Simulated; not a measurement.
Input (B3LYP-D3(BJ)/def2-TZVP):

Input:
```yaml
crystal:
  periodic: [false, false, false]
  atoms:
    - {symbol: Na, position_ang: [-0.94533733, -0.37410491, -0.72509004]}
    - {symbol: O, position_ang: [1.15903644, 0.34829250, 0.88122968]}
    - {symbol: H, position_ang: [1.12641913, 1.32881402, 0.92615296]}
basis:
  gaussian:
    orbitals: def2-TZVP
hamiltonian:
  xc: b3lyp
  dispersion: d3bj
magnetization: {spin_polarized: true, initial_magnetization: 2}
phonons: {temperatures: {t_min: 298.15, t_max: 298.15, t_step: 100}}
```

Output:

```
WARN dft: RAYON_NUM_THREADS=1 ignored (pool sized by the plan → 1); use --threads N
Functional definition: B3LYP
integrals: 0.01 GiB planned
472 factors; their error is unknown
mean field: 0.18 GiB planned
mean field evaluation 1: about -6476.5842 eV, gradient 2.0e1 eV
mean field evaluation 2: about -6475.2759 eV, gradient 2.8e1 eV
mean field evaluation 4: about -6478.0243 eV, gradient 3.0e-1 eV
mean field evaluation 8: about -6478.0490 eV, gradient 4.5e-3 eV
mean field evaluation 16: about -6478.0490 eV, gradient 4.9e-5 eV
mean field -6478.04897841 eV, -238.0639089773 hartree, gradient 1.0e-5 eV, S^2 2.002582; 1 other end points of the search recorded, 0 dependent functions left out
the calculation of the forces begins
reference -6478.04920394 eV, -238.0639172655 hartree; 11, 9 occupied and 58, 60 virtual orbitals, 472 factors
these checks for a lower state are left out or cut short: stability, starts, cluster_reference, orbital_swaps, neighbouring_geometries, increment
integrals: 0.01 GiB planned
472 factors; their error is unknown
mean field: 0.18 GiB planned
mean field -6478.04920083 eV, -238.0639171512 hartree, gradient 2.7e-6 eV, S^2 2.002582; 0 other end points of the search recorded, 0 dependent functions left out
the calculation of the forces begins
reference -6478.04942628 eV, -238.0639254361 hartree; 11, 9 occupied and 58, 60 virtual orbitals, 472 factors
these checks for a lower state are left out or cut short: stability, starts, cluster_reference, orbital_swaps, neighbouring_geometries, increment
integrals: 0.01 GiB planned
472 factors; their error is unknown
mean field: 0.18 GiB planned
mean field evaluation 32: about -6478.0243 eV, gradient 1.5e-1 eV
mean field -6478.04875488 eV, -238.0639007627 hartree, gradient 2.5e-6 eV, S^2 2.002583; 0 other end points of the search recorded, 0 dependent functions left out
the calculation of the forces begins
reference -6478.04898050 eV, -238.0639090540 hartree; 11, 9 occupied and 58, 60 virtual orbitals, 472 factors
these checks for a lower state are left out or cut short: stability, starts, cluster_reference, orbital_swaps, neighbouring_geometries, increment
integrals: 0.01 GiB planned
472 factors; their error is unknown
mean field: 0.18 GiB planned
mean field -6478.04893881 eV, -238.0639075221 hartree, gradient 1.1e-6 eV, S^2 2.002582; 0 other end points of the search recorded, 0 dependent functions left out
the calculation of the forces begins
reference -6478.04916437 eV, -238.0639158110 hartree; 11, 9 occupied and 58, 60 virtual orbitals, 472 factors
these checks for a lower state are left out or cut short: stability, starts, cluster_reference, orbital_swaps, neighbouring_geometries, increment
integrals: 0.01 GiB planned
472 factors; their error is unknown
mean field: 0.18 GiB planned
mean field -6478.04901766 eV, -238.0639104198 hartree, gradient 6.5e-7 eV, S^2 2.002582; 0 other end points of the search recorded, 0 dependent functions left out
the calculation of the forces begins
reference -6478.04924317 eV, -238.0639187072 hartree; 11, 9 occupied and 58, 60 virtual orbitals, 472 factors
these checks for a lower state are left out or cut short: stability, starts, cluster_reference, orbital_swaps, neighbouring_geometries, increment
integrals: 0.01 GiB planned
472 factors; their error is unknown
mean field: 0.18 GiB planned
mean field -6478.04874053 eV, -238.0639002354 hartree, gradient 1.3e-6 eV, S^2 2.002583; 0 other end points of the search recorded, 0 dependent functions left out
the calculation of the forces begins
reference -6478.04896614 eV, -238.0639085264 hartree; 11, 9 occupied and 58, 60 virtual orbitals, 472 factors
these checks for a lower state are left out or cut short: stability, starts, cluster_reference, orbital_swaps, neighbouring_geometries, increment
integrals: 0.01 GiB planned
472 factors; their error is unknown
mean field: 0.18 GiB planned
mean field evaluation 64: about -6478.0492 eV, gradient 1.4e-6 eV
mean field -6478.04921450 eV, -238.0639176533 hartree, gradient 1.4e-6 eV, S^2 2.002581; 0 other end points of the search recorded, 0 dependent functions left out
the calculation of the forces begins
reference -6478.04943995 eV, -238.0639259387 hartree; 11, 9 occupied and 58, 60 virtual orbitals, 472 factors
these checks for a lower state are left out or cut short: stability, starts, cluster_reference, orbital_swaps, neighbouring_geometries, increment
integrals: 0.01 GiB planned
472 factors; their error is unknown
mean field: 0.18 GiB planned
mean field -6478.04895079 eV, -238.0639079622 hartree, gradient 4.8e-7 eV, S^2 2.002588; 0 other end points of the search recorded, 0 dependent functions left out
the calculation of the forces begins
reference -6478.04917631 eV, -238.0639162499 hartree; 11, 9 occupied and 58, 60 virtual orbitals, 472 factors
these checks for a lower state are left out or cut short: stability, starts, cluster_reference, orbital_swaps, neighbouring_geometries, increment
integrals: 0.01 GiB planned
472 factors; their error is unknown
mean field: 0.18 GiB planned
mean field -6478.04886718 eV, -238.0639048896 hartree, gradient 1.6e-6 eV, S^2 2.002577; 0 other end points of the search recorded, 0 dependent functions left out
the calculation of the forces begins
reference -6478.04909273 eV, -238.0639131783 hartree; 11, 9 occupied and 58, 60 virtual orbitals, 472 factors
these checks for a lower state are left out or cut short: stability, starts, cluster_reference, orbital_swaps, neighbouring_geometries, increment
integrals: 0.01 GiB planned
472 factors; their error is unknown
mean field: 0.18 GiB planned
mean field -6478.04899184 eV, -238.0639094710 hartree, gradient 1.3e-6 eV, S^2 2.002582; 0 other end points of the search recorded, 0 dependent functions left out
the calculation of the forces begins
reference -6478.04921739 eV, -238.0639177595 hartree; 11, 9 occupied and 58, 60 virtual orbitals, 472 factors
these checks for a lower state are left out or cut short: stability, starts, cluster_reference, orbital_swaps, neighbouring_geometries, increment
integrals: 0.01 GiB planned
472 factors; their error is unknown
mean field: 0.18 GiB planned
mean field -6478.04896384 eV, -238.0639084417 hartree, gradient 1.3e-6 eV, S^2 2.002582; 0 other end points of the search recorded, 0 dependent functions left out
the calculation of the forces begins
reference -6478.04918936 eV, -238.0639167294 hartree; 11, 9 occupied and 58, 60 virtual orbitals, 472 factors
these checks for a lower state are left out or cut short: stability, starts, cluster_reference, orbital_swaps, neighbouring_geometries, increment
integrals: 0.01 GiB planned
472 factors; their error is unknown
mean field: 0.18 GiB planned
mean field evaluation 96: about -6478.0244 eV, gradient 1.8e-1 eV
mean field -6478.04890619 eV, -238.0639063234 hartree, gradient 1.6e-6 eV, S^2 2.002577; 0 other end points of the search recorded, 0 dependent functions left out
the calculation of the forces begins
reference -6478.04913172 eV, -238.0639146114 hartree; 11, 9 occupied and 58, 60 virtual orbitals, 472 factors
these checks for a lower state are left out or cut short: stability, starts, cluster_reference, orbital_swaps, neighbouring_geometries, increment
integrals: 0.01 GiB planned
472 factors; their error is unknown
mean field: 0.18 GiB planned
mean field -6478.04891095 eV, -238.0639064982 hartree, gradient 5.1e-7 eV, S^2 2.002588; 0 other end points of the search recorded, 0 dependent functions left out
the calculation of the forces begins
reference -6478.04913649 eV, -238.0639147865 hartree; 11, 9 occupied and 58, 60 virtual orbitals, 472 factors
Total energy: -6478.10221344 eV, -238.0658653284 hartree
Atom 0 at    -0.945337    -0.374105    -0.725090 Å, force    -0.000047     0.000015    -0.000033 eV/Å
Atom 1 at     1.159036     0.348293     0.881230 Å, force     0.000107     0.000152     0.000090 eV/Å
Atom 2 at     1.126419     1.328814     0.926153 Å, force    -0.000060    -0.000167    -0.000056 eV/Å
Dipole moment:     0.210042     0.243519     0.172398 e Å
Vibrations: 74.45 231.81 3579.55 cm⁻¹, zero-point energy 0.240890 eV
```
